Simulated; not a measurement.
Values are calculated unless marked as measured or tabulated.
Question: All-electron atom: No56+ in [Kr] 4d9.75 5d0.25 (fractional occupations, a model configuration). Code: a radial shooting solver on a logarithmic mesh with Libxc functionals. Model: Dirac Kohn-Sham, exchange-only PBE, spin-unpolarised, spherical densities, finite nucleus; open shells are shared between the two j in proportion to 2j + 1; Fermi nuclear charge, rms radius 5.9 fm (estimated from 0.836 A^(1/3) + 0.57 fm).

Spin-orbit splittings of the eigenvalues, e(l+1/2) - e(l-1/2), with zeta = 2 splitting/(2l+1) and mean radii in bohr:

shell  occ.  splitting (eV)  zeta (eV)  <r> j=l-1/2  <r> j=l+1/2
2p        6            6487       4325      0.03804      0.04973
3p        6            1562       1041       0.1160       0.1361
3d       10           296.3      118.5       0.1167       0.1224
4p        6           502.4      334.9       0.2500       0.2811
4d     9.75               ?          ?       0.2687       0.2769
5d     0.25           40.96      16.38       0.4840       0.4942

Estimate the 4d splitting.

Answer: 95.40 eV (zeta = 38.16 eV).

Timing: the run behind this took 0.12 s of wall time on one thread (processor not recorded).
